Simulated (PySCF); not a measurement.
In(H)2(Me)(NH3) (CH8InN), SMILES N.[InH2][CH3] (of its parts, which are bonded in the computed structure), neutral, multiplicity 1.

The structure is a stationary point at PBE0-D3(BJ)/def2-SVP. The structure was generated by enumeration; whether it is a known compound was not checked. The def2 effective core potentials stand for the cores of In; spin–orbit coupling is left out.

Calculation: TDA-ωB97X/def2-SVPD run with PySCF.

Vertical excitations. 

Computed lowest excited states:
```json
[
 {"state": "S1", "energy (eV)": "6.20", "λ (nm)": "200", "f": "0.019", "main pairs": "HOMO→LUMO 60 %, HOMO→LUMO+1 29 %"},
 {"state": "S2", "energy (eV)": "6.31", "λ (nm)": "196", "f": "0.025", "main pairs": "HOMO−1→LUMO 58 %, HOMO−1→LUMO+1 33 %"},
 {"state": "S3", "energy (eV)": "6.87", "λ (nm)": "181", "f": "0.092", "main pairs": "HOMO→LUMO+1 59 %, HOMO→LUMO 24 %, HOMO→LUMO+2 9 %"},
 {"state": "S4", "energy (eV)": "7.23", "λ (nm)": "172", "f": "0.178", "main pairs": "HOMO−1→LUMO+1 54 %, HOMO−1→LUMO 27 %, HOMO−1→LUMO+3 10 %"},
 {"state": "S5", "energy (eV)": "7.55", "λ (nm)": "164", "f": "0.011", "main pairs": "HOMO−1→LUMO+2 74 %"},
 {"state": "S6", "energy (eV)": "7.78", "λ (nm)": "159", "f": "0.560", "main pairs": "HOMO→LUMO+2 57 %, HOMO→LUMO+7 11 %, HOMO→LUMO+3 9 %"},
 {"state": "S7", "energy (eV)": "7.88", "λ (nm)": "157", "f": "0.020", "main pairs": "HOMO→LUMO+3 79 %"},
 {"state": "S8", "energy (eV)": "8.05", "λ (nm)": "154", "f": "0.176", "main pairs": "HOMO−1→LUMO+3 40 %, HOMO→LUMO+4 19 %, HOMO−1→LUMO+2 13 %, HOMO−1→LUMO 9 %"},
 {"state": "S9", "energy (eV)": "8.12", "λ (nm)": "153", "f": "0.335", "main pairs": "HOMO−2→LUMO 78 %"},
 {"state": "S10", "energy (eV)": "8.33", "λ (nm)": "149", "f": "0.170", "main pairs": "HOMO→LUMO+4 60 %, HOMO−1→LUMO+3 29 %"},
 {"state": "T1", "energy (eV)": "5.97", "λ (nm)": "208", "f": "0", "main pairs": "HOMO→LUMO+1 44 %, HOMO→LUMO 39 %"},
 {"state": "T2", "energy (eV)": "6.05", "λ (nm)": "205", "f": "0", "main pairs": "HOMO−1→LUMO 44 %, HOMO−1→LUMO+1 40 %, HOMO−1→LUMO+3 8 %"},
 {"state": "T3", "energy (eV)": "6.42", "λ (nm)": "193", "f": "0", "main pairs": "HOMO→LUMO 33 %, HOMO→LUMO+2 32 %, HOMO→LUMO+1 15 %, HOMO→LUMO+7 6 %"},
 {"state": "T4", "energy (eV)": "6.96", "λ (nm)": "178", "f": "0", "main pairs": "HOMO−1→LUMO+3 52 %, HOMO−1→LUMO+10 15 %"}
]
```
Triplets are in the Tamm–Dancoff approximation.
